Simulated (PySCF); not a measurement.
**From computed data to an observable: chemical shift, span and skew from a shielding tensor**

Al(F)2(Me)(SH2) (CH5AlF2S), SMILES S.[CH3][Al]([F])[F] (of its parts, which are bonded in the computed structure), neutral, multiplicity 1. Atoms are numbered in the order given.

```xyz
10

Al     0.1710    -0.6713     0.0000
F      1.0789    -0.5187    -1.4053
F      1.0789    -0.5187     1.4053
C     -1.4990    -1.6546     0.0000
H     -2.1045    -1.4214     0.8917
H     -2.1045    -1.4214    -0.8917
H     -1.3229    -2.7439     0.0000
S     -0.4961     1.8413     0.0000
H      0.4096     2.0587    -0.9839
H      0.4096     2.0587     0.9839
```
Charge 0, spin multiplicity 1.

Geometry optimised at B3LYP-D3(BJ)/def2-SVP. The structure was generated by enumeration; whether it is a known compound was not checked.

GIAO shieldings from PySCF with PBE0/pcSseg-1, non-relativistic, no solvent. The symmetric part of the tensor of C4 has the principal values 194.8, 201.0, 201.5 ppm. The same nucleus in TMS has σ = 186.3 ppm at this level (PySCF, at its B3LYP-D3(BJ)/def2-TZVP geometry).

**Question.** Work out the isotropic shielding, the ¹³C shift against TMS, the span and the skew.

**Answer.** 
σ(iso) = (σ11 + σ22 + σ33)/3 = 199.1 ppm. δ = σ(ref) − σ(iso) = 186.3 − (199.1) = -12.8 ppm.
Span Ω = σ33 − σ11 = 6.7 ppm. Skew κ = 3(σ(iso) − σ22)/Ω = -0.85. Tumbling in solution averages the tensor to δ; in a static solid the shielding alone would spread this spin-1/2 line over Ω.
